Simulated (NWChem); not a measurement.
|  | SMILES | formula | geometry optimised at |
|---|---|---|---|
| A | N1[SiH2]O[SiH2]1 | Si2NH5O | PBE-D3(BJ)/def2-SVP |
| B | OB(O)[SiH3] | BSiH5O2 | PBE0/def2-SVP |
| C | IB(I)O | BHOI2 | PBE-D3(BJ)/def2-SVP |
| D | [NH2][Ga]([Cl])[Cl] | GaNH2Cl2 | PBE0/def2-SVP |

Task: Rank by dipole moment, lowest first, as NWChem gives it at PBE0/def2-TZVP; def2 core potentials past Kr. Flexible species stand in one conformer each, which need not be the lowest.

Result: C (1.65 D), A (2.14 D), D (2.70 D), B (3.39 D)
